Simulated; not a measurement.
Reactions of CH6AlBO, SMILES `[CH3][AlH][BH]O`.

Computed with an electronic-structure code on PBE0-D4/def2-TZVP structures; ΔE is electronic, products minus reactants. CCSD(T)/CBS adds triple-zeta CCSD(T) − MP2 to the extrapolated MP2 energy (def2 sets, frozen cores). This one scheme is used for every species, atoms too. Open shells (•) are unrestricted, without spin–orbit coupling. Spin–orbit coupling would lower the free atoms: a little for Al, B, C, O. For Br outer-core shells are correlated without core-valence functions, so the limit isn't a true one: a few kJ/mol of doubt a bond, and 10 to 20 or more in all where bonds break to atoms. Scalar relativity is left out up to krypton. Each species was taken in one conformer, which may not be the lowest.

**Question.** Order these by ΔE at CCSD(T)/CBS, lowest first. (Best estimate.)
A. `[CH3][AlH][BH]O` + H₂ → `[BH2][AlH][CH3]` + H₂O
B. `[CH3][AlH][BH]O` + `O[SiH2]O` → `[CH3][AlH][O][SiH2]O` + `BO`
C. `[CH3][AlH][BH]O` + `SCBCl` → `[CH3][AlH][BH]S` + `OCBCl`
D. `[CH3][AlH][BH]O` + `BC(=C)Br` → `C=[C](Br)[AlH][CH3]` + `BBO`
E. `[CH3][AlH][BH]O` → `BO[CH2][AlH2]`
F. `[CH3][AlH][BH]O` + `[NH2][AlH2]` → `OB[NH][AlH2]` + `[CH3][AlH2]`
G. `[CH3][AlH][BH]O` → `B[CH2][AlH][OH]`
H. `[CH3][AlH][BH]O` → Al• + B• + C• + 6 H• + O•

**Answer.** B (-51.1 kcal/mol), F (-35.3 kcal/mol), G (-21.6 kcal/mol), D (-3.5 kcal/mol), C (+14.7 kcal/mol), E (+16.7 kcal/mol), A (+25.7 kcal/mol), H (+829.6 kcal/mol).

Largest T1 diagnostic: 0.018, for Al•.

Wall-clock times of runs on species here (2 to 12 atoms): PBE0-D4/def2-TZVP relaxation (18 runs), 0.15 s to 4.4 min each; PBE0-D4/def2-TZVP vibrational analysis (17 runs), 0.15 s to 2.8 min each. They ran on 2 to 4 threads of various AMD EPYC, Arm Neoverse and Intel Xeon processors (where recorded). Some hosts were shared with other jobs. The program was a development build.
